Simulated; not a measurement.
Species: U LXVI. Configuration: [Ar] 3d9 (the NIST ground configuration). Calculated with a radial shooting solver on a logarithmic mesh with Libxc functionals: Dirac Kohn-Sham, relativistic LDA (MacDonald-Vosko exchange, VWN5 correlation), spin-unpolarised, spherical densities, finite nucleus; open shells fill j = l - 1/2 first; Fermi nuclear charge, rms radius 5.8571 fm.

Spin-orbit splittings of the eigenvalues, e(l+1/2) - e(l-1/2), with zeta = 2 splitting/(2l+1) and mean radii in bohr:

2p: occ. 6; splitting (eV) 3794; zeta (eV) 2529; <r> j=l-1/2 0.04584; <r> j=l+1/2 0.05592
3p: occ. 6; splitting (eV) 929.2; zeta (eV) 619.4; <r> j=l-1/2 0.1350; <r> j=l+1/2 0.1516
3d: occ. 9; splitting (eV) 194.9; zeta (eV) 77.94; <r> j=l-1/2 0.1300; <r> j=l+1/2 0.1349

Time and hardware: the calculation behind this needed 0.07 s of wall time on one thread (processor not recorded).
